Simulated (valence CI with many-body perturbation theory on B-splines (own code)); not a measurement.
# Energy levels of Bh4+

Calculated by relativistic CI+MBPT: three valence electrons over a frozen Dirac-Fock core [Rn] 5f14, a basis of 7 s, 7 p, 8 d, 6 f, 4 g, 1 h functions for each j, with the one-electron correlation potential Σ1 (screened to all orders), the two-electron term Σ2, the three-electron term Σ3, Breit, model QED; selected single and double excitations, second order for the rest, scaled by the run's own slope (own B-spline code, finite nucleus).

No measured levels were compared; by estimate terms of the open shell hold to 2 to 4 % of their energy, and close levels can change places; different configurations can be misplaced against each other by 1,000 to 8,000 cm⁻¹. The list stops below the first excitations out of the core.

Levels 46 to 90 of 119, with energies above the lowest level, (6d3/2^3) J=3/2. "Leading %" is the weight of the configuration and term that name the level; weights of strongly mixed levels are sums over their largest components and can fall short. In the jj column 3d3/2^4 stands for four electrons in 3d with j = 3/2.

| No. | Configuration | Term | J | E (eV) | Leading % | g | Second component | Leading jj |
| --- | --- | --- | --- | --- | --- | --- | --- | --- |
| 46 | 6d²7p | ²G° | 9/2 | 14.252 | 36 | 1.085 | 32 % 6d²7p ²H° | 6d3/2 6d5/2 7p1/2 (88 %) |
| 47 | 6d²7p | ²F° | 7/2 | 14.580 | 34 | 1.187 | 29 % 6d²7p ⁴D° | 6d3/2 6d5/2 7p1/2 (79 %) |
| 48 | 6d7s7p | ⁴F° | 3/2 | 14.661 | 64 | 0.685 | 8 % 6d7s7p ⁴D° | 6d3/2 7s 7p1/2 (82 %) |
| 49 | 6d²7p | ⁴D° | 3/2 | 14.723 | 49 | 1.268 | 19 % 6d²7p ²P° | 6d3/2 6d5/2 7p1/2 (91 %) |
| 50 | 6d7s7p | ⁴F° | 5/2 | 15.409 | 36 | 1.112 | 11 % 6d²7p ⁴D° | 6d3/2 7s 7p1/2 (59 %) |
| 51 | 6d7s7p | ⁴D° | 1/2 | 15.444 | 50 | 0.347 | 21 % 6d7s7p ²P° | 6d3/2 7s 7p1/2 (72 %) |
| 52 | 6d7s7p | ⁴D° | 3/2 | 15.791 | 24 | 1.111 | 12 % 6d7s7p ⁴P° | 6d3/2 7s 7p1/2 (73 %) |
| 53 | 6d²7p | ²F° | 7/2 | 16.218 | 31 | 1.139 | 28 % 6d²7p ²G° | 6d5/2^2 7p1/2 (81 %) |
| 54 | 6d²7p | ⁴F° | 3/2 | 16.376 | 30 | 0.917 | 24 % 6d²7p ⁴D° | 6d3/2^2 7p3/2 (86 %) |
| 55 | 6d²7p | ²H° | 9/2 | 16.416 | 35 | 1.085 | 28 % 6d²7p ⁴G° | 6d5/2^2 7p1/2 (84 %) |
| 56 | 6d²7p | ⁴F° | 5/2 | 16.533 | 38 | 0.981 | 21 % 6d²7p ²F° | 6d3/2^2 7p3/2 (81 %) |
| 57 | 6d²7p | ²G° | 7/2 | 16.548 | 36 | 1.044 | 19 % 6d²7p ²F° | 6d3/2^2 7p3/2 (88 %) |
| 58 | 6d²7p | ²F° | 5/2 | 16.600 | 28 | 1.116 | 19 % 6d²7p ⁴D° | 6d5/2^2 7p1/2 (68 %) |
| 59 | 6d²7p | ⁴S° | 3/2 | 16.655 | 28 | 1.477 | 17 % 6d²7p ⁴P° | 6d5/2^2 7p1/2 (70 %) |
| 60 | 6d²7p | ⁴D° | 1/2 | 16.702 | 63 | 0.214 | 18 % 6d²7p ²P° | 6d3/2^2 7p3/2 (79 %) |
| 61 | 6d7s7p | ⁴P° | 5/2 | 17.276 | 38 | 1.368 | 28 % 6d7s7p ⁴D° | 6d5/2 7s 7p1/2 (82 %) |
| 62 | 6d7s7p | ⁴F° | 7/2 | 17.800 | 41 | 1.226 | 21 % 6d7s7p ⁴D° | 6d5/2 7s 7p1/2 (72 %) |
| 63 | 6d²7p | ²P° | 1/2 | 18.138 | 49 | 0.618 | 21 % 7s²7p ²P° | 6d5/2^2 7p1/2 (59 %) |
| 64 | 6d²7p | ⁴D° | 3/2 | 18.256 | 38 | 1.305 | 18 % 6d²7p ⁴P° | 6d3/2^2 7p3/2 (61 %) |
| 65 | 6d²7p | ⁴G° | 9/2 | 18.287 | 52 | 1.187 | 22 % 6d²7p ⁴F° | 6d3/2 6d5/2 7p3/2 (95 %) |
| 66 | 6d²7p | ²F° | 5/2 | 18.415 | 42 | 1.085 | 39 % 6d²7p ⁴D° | 6d3/2 6d5/2 7p3/2 (93 %) |
| 67 | 6d²7p | ⁴F° | 7/2 | 18.437 | 37 | 1.151 | 14 % 6d²7p ²G° | 6d3/2 6d5/2 7p3/2 (86 %) |
| 68 | 6d²7p | ⁴D° | 3/2 | 18.466 | 25 | 1.146 | 20 % 6d²7p ²D° | 6d3/2 6d5/2 7p3/2 (52 %) |
| 69 | 6d²7p | ²P° | 1/2 | 18.894 | 34 | 1.112 | 23 % 6d²7p ²S° | 6d3/2 6d5/2 7p3/2 (87 %) |
| 70 | 6d²7p | ⁴D° | 7/2 | 18.894 | 35 | 1.177 | 21 % 6d²7p ²G° | 6d3/2 6d5/2 7p3/2 (88 %) |
| 71 | 6d7s7p | ²F° | 5/2 | 18.964 | 40 | 1.007 | 21 % 6d7s7p ²D° | 6d5/2 7s 7p1/2 (62 %) |
| 72 | 6d7s7p | ²D° | 3/2 | 19.009 | 22 | 1.128 | 11 % 6d7s7p ²P° | 6d3/2 6d5/2 7p3/2 (44 %) |
| 73 | 6d²7p | ⁴G° | 11/2 | 19.254 | 68 | 1.216 | 30 % 6d²7p ²H° | 6d3/2 6d5/2 7p3/2 (74 %) |
| 74 | 6d²7p | ²D° | 5/2 | 19.327 | 52 | 1.206 | 9 % 6d7s7p ⁴D° | 6d3/2 6d5/2 7p3/2 (70 %) |
| 75 | 6d²7p | ²G° | 9/2 | 19.544 | 68 | 1.118 | 16 % 6d²7p ⁴F° | 6d3/2 6d5/2 7p3/2 (91 %) |
| 76 | 6d²7p | ⁴D° | 5/2 | 19.586 | 53 | 1.324 | 15 % 6d²7p ⁴P° | 6d3/2 6d5/2 7p3/2 (85 %) |
| 77 | 6d²7p | ²P° | 3/2 | 19.596 | 27 | 1.114 | 24 % 6d²7p ²D° | 6d3/2 6d5/2 7p3/2 (62 %) |
| 78 | 6d²7p | ²F° | 7/2 | 19.617 | 48 | 1.184 | 17 % 6d²7p ⁴D° | 6d3/2 6d5/2 7p3/2 (84 %) |
| 79 | 6d²7p | ²D° | 3/2 | 19.778 | 32 | 1.156 | 16 % 6d²7p ⁴S° | 6d3/2 6d5/2 7p3/2 (66 %) |
| 80 | 6d²7p | ²P° | 1/2 | 19.814 | 40 | 1.386 | 28 % 6d²7p ⁴P° | 6d3/2 6d5/2 7p3/2 (75 %) |
| 81 | 6d²7p | ²F° | 5/2 | 19.944 | 22 | 1.129 | 17 % 6d²7p ²D° | 6d3/2 6d5/2 7p3/2 (61 %) |
| 82 | 6d7s7p | ⁴D° | 5/2 | 20.350 | 28 | 1.325 | 21 % 6d²7p ⁴P° | 6d3/2 7s 7p3/2 (65 %) |
| 83 | 6d7s7p | ⁴P° | 3/2 | 20.543 | 47 | 1.404 | 27 % 6d7s7p ⁴D° | 6d3/2 7s 7p3/2 (82 %) |
| 84 | 6d7s7p | ⁴F° | 7/2 | 20.611 | 32 | 1.274 | 19 % 6d²7p ⁴D° | 6d3/2 7s 7p3/2 (69 %) |
| 85 | 6d7s7p | ⁴P° | 1/2 | 20.636 | 77 | 2.142 | 12 % 6d7s7p ⁴D° | 6d3/2 7s 7p3/2 (93 %) |
| 86 | 6d²7p | ²G° | 9/2 | 20.923 | 48 | 1.161 | 36 % 6d²7p ⁴F° | 6d5/2^2 7p3/2 (92 %) |
| 87 | 6d²7p | ²H° | 11/2 | 21.190 | 68 | 1.147 | 31 % 6d²7p ⁴G° | 6d5/2^2 7p3/2 (74 %) |
| 88 | 7s²7p | ²P° | 1/2 | 21.250 | 45 | 0.816 | 29 % 6d²7p ²P° | 7s^2 7p1/2 (45 %) |
| 89 | 6d²7p | ²F° | 7/2 | 21.316 | 40 | 1.195 | 31 % 6d²7p ⁴D° | 6d5/2^2 7p3/2 (76 %) |
| 90 | 6d²7p | ²F° | 5/2 | 21.373 | 37 | 1.103 | 22 % 6d²7p ²D° | 6d5/2^2 7p3/2 (70 %) |

Where two levels of one J and parity lie close, their mixing, g and order are uncertain.

The run behind this took 1.8 min of wall time on one thread of Intel Xeon at 2.3 GHz. The host was shared, so the time is rough.
